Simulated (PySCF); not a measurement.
**How methods differ on the ionisation energy of At⁵²⁺**

At⁵²⁺ [Ar] 3d10 4s2 4p3 [4p1/2^2 4p3/2^1, M_J = 3/2] → At⁵³⁺ [Ar] 3d10 4s2 4p2 [4p1/2^2, M_J = 0], as a difference of total energies. Computed with PySCF 2.14 in an even-tempered Gaussian basis (16 s from 8 bohr⁻², ratio 2.8; 14 p from 10 bohr⁻², ratio 2.8; 8 d from 18 bohr⁻², ratio 2.8; 4 f from 45 bohr⁻², ratio 3), with the two-component X2C-1e Hamiltonian. Correlated levels: [Ne] frozen; the 78 highest virtual spinors dropped. "Screened" scales the spin-orbit matrix elements by Boettger's factors to mimic the two-electron term; Breit and QED terms are absent.

```csv
method,ionisation energy (eV)
GHF (spin-free),3099.5
GMP2 (spin-free),3100.4
GHF (screened spin-orbit),3033.7
GMP2 (screened spin-orbit),3034.6
```

Breit and QED terms and the two-electron picture change are absent.

The spin-free rows relax to the high-spin LS determinant and lack the spin-orbit shift.

The labels give the starting determinants; with spin-orbit coupling the two ends relaxed to ⟨J²⟩ = 3.75, ⟨L²⟩ = 2.66, ⟨S²⟩ = 1.56 and ⟨J²⟩ = 0.00, ⟨L²⟩ = 1.41, ⟨S²⟩ = 1.41.

For comparison: 3042 ± 4 eV (theoretical estimate listed by NIST; NIST Atomic Spectra Database, ionization energies).
